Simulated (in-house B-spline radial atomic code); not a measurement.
Settings and results of a run for the radon ion Rn⁹⁺. Level of theory: Dirac-Kohn-Sham RPBE, spherical fractional occupations, Fermi nucleus of rms radius 5.6915 fm; calculated with a radial B-spline atomic code at the basis-set limit.

Command:
```bash
python run_scf.py task.json out
```
Settings (nuclear radius in fm, mass in u):
```
Z                86
configuration    [Xe] 4f14 5d9
hamiltonian      dirac
method           rpbe,pbe
spin_polarised   False
nucleus          fermi
rms_radius       5.6915
atomic_mass      222.01758
speed_of_light   137.035999084
```

Output (hartree, bohr):
```
 radial grid: 65 intervals, B-splines of order 8, outer radius 14.9485 bohr

 iter        energy (Eh)    residual
    1      -23579.227796    1.12e+00
    2      -23588.081776    4.77e-01
    3      -23591.651071    1.05e-01
    4      -23591.778704    3.20e-02
    5      -23591.793324    1.16e-02
    6      -23591.795036    8.07e-04
    7      -23591.795044    4.72e-04
    8      -23591.795048    3.81e-06
    9      -23591.795048    6.47e-07

 total energy                    -23591.79505
 kinetic                           27948.5080
 electron-nucleus                 -59736.9804
 Hartree                            8617.3007
 exchange-correlation               -420.6234

 first-order corrections (not in the total)
   Gaunt                            32.8981
   retardation                      -3.4850
   frequency dependence             -0.7083
   self-energy                      25.5074
   Uehling                          -5.7669
   Wichmann-Kroll                    0.2827
   recoil                            0.0341

 orbital      occ     eigenvalue          <r>       <r^2>       <1/r>     <1/r^2>       r_max    small
 1s1/2      2.000     -3619.4109    0.0150455 0.000315407     109.187     31052.5    0.009126  1.09e-01
 2s1/2      2.000      -662.3926    0.0625284  0.00469773     27.2384     4667.16     0.05366  2.53e-02
 2p1/2      2.000      -637.8051     0.051026  0.00327772     27.2042     1481.08     0.03889  2.55e-02
 2p3/2      4.000      -536.7293    0.0604514  0.00445185     21.0829     609.268     0.04708  2.21e-02
 3s1/2      2.000      -165.9953     0.162549   0.0303815     9.96905      1086.9      0.1511  8.61e-03
 3p1/2      2.000      -154.7664     0.153229   0.0274666      9.8824     354.608      0.1403  8.56e-03
 3p3/2      4.000      -131.9031     0.170314   0.0337035     8.27431     148.149      0.1567  7.57e-03
 3d3/2      4.000      -113.5641     0.147483   0.0255274     8.17596     84.0584      0.1212  7.46e-03
 3d5/2      6.000      -108.7763     0.152613   0.0272055     7.83034     75.5827      0.1257  7.20e-03
 4s1/2      2.000       -43.1443     0.356401    0.143515     4.25417     288.702       0.338  3.03e-03
 4p1/2      2.000       -38.1792     0.356151     0.14446     4.14602     92.8896      0.3347  2.93e-03
 4p3/2      4.000       -32.4284     0.391248    0.173923     3.59206     39.1561      0.3673  2.55e-03
 4d3/2      4.000       -24.3658     0.391994    0.177286     3.40316     21.0522      0.3568  2.35e-03
 4d5/2      6.000       -23.2932     0.402927    0.187083     3.28229     18.9232      0.3665  2.25e-03
 5s1/2      2.000       -11.9725     0.764557    0.653216     1.83366     68.4807      0.7193  8.96e-04
 5p1/2      2.000       -10.1561     0.802907    0.723331     1.72277      20.828      0.7465  8.11e-04
 5p3/2      4.000        -8.9212     0.880234    0.868265     1.52693     8.96081      0.8182  6.94e-04
 4f5/2      6.000       -12.7688     0.403324    0.192497     2.97997     10.8757      0.3185  1.90e-03
 4f7/2      8.000       -12.5090     0.409046    0.197874     2.93433      10.515      0.3228  1.86e-03
 5d3/2      3.600        -6.2513      1.00393     1.13983     1.30995     4.11857      0.9055  5.31e-04
 5d5/2      5.400        -6.0696      1.03003     1.19922     1.27055     3.72359      0.9295  5.08e-04
```

Cost of the run: 2.1 s on 1 thread of Arm Neoverse V1 (shared host).

For the Dirac Hamiltonian the kinetic term is c α·p + (β - 1)c².
